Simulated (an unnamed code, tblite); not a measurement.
Series BCl2X: vertical IE (eV) at several levels, gas phase, relaxed structures; the unnamed code, xTB through tblite. Core potentials for I in the def2 sets, no spin–orbit coupling. Raw xTB energies of ions are shifted by several eV. The structures are stationary points that may keep the symmetry of their start. Remarks come from the PBE and PBE0 runs and from stability tests at other levels; not every state was tested. HOMO above LUMO (over both spins in singlets and doublets, within one spin in higher multiplets; at PBE or PBE0), or a gap under 0.15 eV within one spin, warns that the state may not be the lowest or that an electron is smeared out.

```
               species               state             geometry  GFN1-xTB  PBE-D4/def2-TZVP  r2SCAN-D4/def2-TZVP  PBE0-D4/def2-TZVP                                                    remarks
                 BCl2F  singlet to doublet  r2SCAN-D4/def2-TZVP     16.02             11.43                11.68              11.88                                                          –
       BCl2Br (BBrCl2)  singlet to doublet    B3LYP-D4/def2-SVP     15.58             10.41                10.68              10.88                                                          –
         BCl2H (BHCl2)  singlet to doublet  r2SCAN-D4/def2-TZVP     15.45             11.22                11.43              11.65  gap within one spin near zero at PBE or PBE0 (+1 doublet)
         BCl2I (BICl2)  singlet to doublet     PBE0-D4/def2-SVP     15.12              9.75                 9.93              10.05                                                          –
     BCl2(CN) (BCNCl2)  singlet to doublet   r2SCAN-D4/def2-SVP     15.70             11.43                11.66              11.95                                                          –
     BCl2(OH) (BCl2OH)  singlet to doublet    PBE0-D4/def2-TZVP     15.63             11.03                11.27              11.47                                                          –
   BCl2(NH2) (BNCl2H2)  singlet to doublet     PBE-D4/def2-TZVP     15.22             10.38                10.54              10.73  gap within one spin near zero at PBE or PBE0 (+1 doublet)
   BCl2(CCH) (C2HBCl2)  singlet to doublet    B3LYP-D4/def2-SVP     15.37             10.27                10.43              10.70                                                          –
   BCl2(NCO) (BCNCl2O)  singlet to doublet   r2SCAN-D4/def2-SVP     15.76             10.49                10.72              11.04                                                          –
 BCl2(SiH3) (SiBH3Cl2)  singlet to doublet      PBE-D4/def2-SVP     14.19             10.09                10.26              10.44                                                          –
BCl2(vinyl) (C2H3BCl2)  singlet to doublet      PBE-D4/def2-SVP     15.16             10.31                10.42              10.57  gap within one spin near zero at PBE or PBE0 (+1 doublet)
  BCl2(SMe) (CH3BCl2S)  singlet to doublet     PBE0-D4/def2-SVP     14.93              9.60                 9.69               9.79                                                          –
  BCl2(OMe) (CH3BCl2O)  singlet to doublet    B3LYP-D4/def2-SVP     15.35             10.59                10.84              11.15  gap within one spin near zero at PBE or PBE0 (+1 doublet)
```

Over the 13 species that have every level, the mean is 15.34 at GFN1-xTB, 10.54 at PBE-D4/def2-TZVP, 10.74 at r2SCAN-D4/def2-TZVP, 10.95 at PBE0-D4/def2-TZVP.

Timing: wall time on various Arm Neoverse and Intel Xeon processors. For example: PBE-D4/def2-TZVP relaxation in the unnamed code (6 atoms), 2.5 s on 4 threads; r2SCAN-D4/def2-TZVP relaxation in the unnamed code (2 runs, 4 atoms), 2.6 to 4.9 s each on 2 to 4 threads; r2SCAN-D4/def2-TZVP single point in the unnamed code (39 runs, 4 to 8 atoms), 0.75 to 42 s each on 2 to 4 threads; PBE0-D4/def2-SVP relaxation in the unnamed code (2 runs, 4 to 8 atoms), 4.9 to 9 s each on 4 threads; r2SCAN-D4/def2-SVP relaxation in the unnamed code (2 runs, 5 to 6 atoms), 10 to 12 s each on 4 threads. The times give a sense of scale, and aren't a controlled comparison. The hosts were shared, so the times are rough. The unnamed code was a development build.
